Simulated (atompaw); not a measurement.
## How hard is this carbon PAW (atompaw) potential?

```json
{
  "Element": "carbon (C)",
  "Generator": "atompaw 4.2.0.5",
  "Type": "PAW",
  "Functional": "PBE",
  "Relativity": "scalar-relativistic",
  "Frozen core": "[He]",
  "Valence charge": "4",
  "Reference configuration": "2s2 2p1 (charge +1)",
  "Partial waves": "2s (bound): rc 2.40 bohr; 2s channel at 0.9 Ry: rc 1.35 bohr; 2p (bound): rc 2.40 bohr; 2p channel at 2.25 Ry: rc 2.40 bohr",
  "Local potential": "ultrasoft scheme with l = 2 at 0 Ry, radius 1.90 bohr",
  "Core correction": "smooth core density matched at 1.20 bohr",
  "Augmentation charge": "gaussian compensation charge, radius 1.90 bohr; PAW radius 2.40 bohr; waves and projectors: custom rrkj vanderbiltortho"
}
```

The pseudo-atom Hamiltonian at the reference potential is diagonalised in spherical Bessel functions j_l(qr) that vanish at 20 bohr, with q² up to the cutoff. All-electron valence levels (Ry): 2s -1.8932, 2p -1.2498.

Problem. How do the lowest levels (Ry) of each channel move with the cutoff, and are there ghosts?

Solution.

```tsv
cutoff (Ry)	s #1	s #2	p #1	d #1	d #2	f #1	f #2	Σ f·Δε (mRy)
8	-5.8734	-1.8922	-1.1962	-0.1506	-0.0521	-0.0437	0.0637	55.6
10	-14.5107	-1.8927	-1.2395	-0.1509	-0.0523	-0.0437	0.0637	11.3
12	-17.6600	-1.8929	-1.2485	-0.1510	-0.0524	-0.0437	0.0637	2.0
15	-18.4077	-1.8931	-1.2496	-0.1511	-0.0525	-0.0437	0.0637	0.5
18	-18.5666	-1.8932	-1.2496	-0.1512	-0.0525	-0.0437	0.0637	0.2
21	-18.5713	-1.8932	-1.2497	-0.1512	-0.0525	-0.0437	0.0637	0.1
400	-18.5760	-1.8932	-1.2498	-0.1512	-0.0525	-0.0437	0.0637	0.0
```

Result: ghost state, extra bound levels that the all-electron valence spectrum of the same l lacks: s at -252.7 eV (a true bound ghost makes a file unfit for plane-wave use); 10 mRy is reached at 12 Ry and 1 mRy at 15 Ry.

The atompaw run behind this took 0.51 s of wall time on one thread (processor not recorded).
